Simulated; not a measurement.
The program was given this input for triplet methane, an excited state (the ground state is a singlet), at a fixed tetrahedral geometry:
Input:
```yaml
crystal:
  periodic: [false, false, false]
  atoms:
    - {symbol: C, position_ang: [-0.00000000, -0.00000000, 0.00000000]}
    - {symbol: H, position_ang: [-0.70640000, -0.28200000, -0.76870000]}
    - {symbol: H, position_ang: [0.11510000, 1.07520000, 0.00700000]}
    - {symbol: H, position_ang: [-0.36470000, -0.32970000, 0.96310000]}
    - {symbol: H, position_ang: [0.95600000, -0.46350000, -0.20140000]}
basis:
  gaussian:
    orbitals: cc-pVTZ
hamiltonian:
  xc: r2scan
magnetization: {spin_polarized: true, initial_magnetization: 2}
```

Problem. Predict the number of basis functions from R2SCAN/cc-pVTZ.

Solution. 86

Problem. Give the total energy at the level R2SCAN/cc-pVTZ.

Solution. -40.108884 Ha

Problem. Give the <S^2> at the level R2SCAN/cc-pVTZ.

Solution. 2.005
